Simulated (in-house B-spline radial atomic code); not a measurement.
Inner levels of radium as electrons are removed. A shift is the extra binding of the orbital against the neutral atom ([Rn] 7s2). Computed with an all-electron radial atomic-structure program (B-spline basis): non-relativistic Hartree-Fock, average of the configuration, point nuclei.

This level leaves out relativity, spin-orbit splitting included, which matters for heavy ions.

```tsv
ion	configuration	shift of 3d (eV)	shift of 5p (eV)	shift of 4d (eV)	radius of 3d (bohr)	radius of 5p (bohr)	radius of 4d (bohr)	Σ<r²> (bohr²)	change of density at nucleus (bohr⁻³)
Ra	[Rn] 7s2	0	0	0	0.14866	0.86347	0.38603	132.83	-
Ra+	[Rn] 7s1	4.9395	4.9254	4.9366	0.14866	0.86342	0.38603	90.138	-3.109
Ra2+	[Xe] 4f14 5d10 6s2 6p6	10.924	10.878	10.915	0.14866	0.86331	0.38603	62.052	-9.466
Ra3+	[Xe] 4f14 5d10 6s2 6p5	22.849	22.541	22.785	0.14866	0.86392	0.38601	55.012	-2.454
Ra4+	[Xe] 4f14 5d10 6s2 6p4	35.559	34.905	35.423	0.14865	0.86351	0.38599	48.812	5.116
Ra5+	[Xe] 4f14 5d10 6s2 6p3	49	47.908	48.77	0.14865	0.86295	0.38596	43.266	13.249
Ra6+	[Xe] 4f14 5d10 6s2 6p2	63.129	61.504	62.782	0.14865	0.86224	0.38592	38.247	21.923
Ra7+	[Xe] 4f14 5d10 6s2 6p1	77.912	75.655	77.425	0.14865	0.86139	0.38588	33.662	31.123
Ra8+	[Xe] 4f14 5d10 6s2	93.32	90.33	92.669	0.14865	0.8604	0.38583	29.444	40.822
Ra9+	[Xe] 4f14 5d10 6s1	110.17	106.35	109.34	0.14865	0.85854	0.38576	25.968	-31.37
Ra10+	[Xe] 4f14 5d10	127.59	122.83	126.55	0.14864	0.85656	0.38569	22.72	-111.42
Ra11+	[Xe] 4f14 5d9	154.63	145.56	152.76	0.14864	0.84989	0.38591	21.31	-96.936
Ra12+	[Xe] 4f14 5d8	182.49	168.77	179.67	0.14863	0.84328	0.38573	19.978	-81.526
Ra13+	[Xe] 4f14 5d7	211.14	192.44	207.27	0.14862	0.83675	0.38552	18.715	-65.257
Ra14+	[Xe] 4f14 5d6	240.58	216.56	235.55	0.14861	0.83029	0.38529	17.516	-48.095
Ra15+	[Xe] 4f14 5d5	270.78	241.12	264.48	0.1486	0.82391	0.38503	16.373	-30.074
Ra16+	[Xe] 4f14 5d4	301.72	266.09	294.04	0.14859	0.81763	0.38475	15.283	-11.2
Ra17+	[Xe] 4f14 5d3	333.41	291.48	324.23	0.14857	0.81143	0.38445	14.242	8.515
Ra18+	[Xe] 4f14 5d2	365.83	317.27	355.03	0.14856	0.80533	0.38412	13.244	29.07
Ra19+	[Xe] 4f14 5d1	398.96	343.46	386.43	0.14854	0.79932	0.38377	12.288	50.474
Ra20+	[Xe] 4f14	432.81	370.04	418.42	0.14853	0.79339	0.3834	11.37	72.707
Ra21+	[Kr] 4d10 4f14 5s2 5p5	468.84	398.49	452.58	0.14851	0.78658	0.38289	10.577	98.797
Ra22+	[Kr] 4d10 4f14 5s2 5p4	505.45	427.28	487.21	0.14849	0.78036	0.38238	9.8077	125.62
```

Timing: 23 timed runs behind this took 0.07 to 0.14 s of wall time each (median 0.1 s), on one thread (processor not recorded).
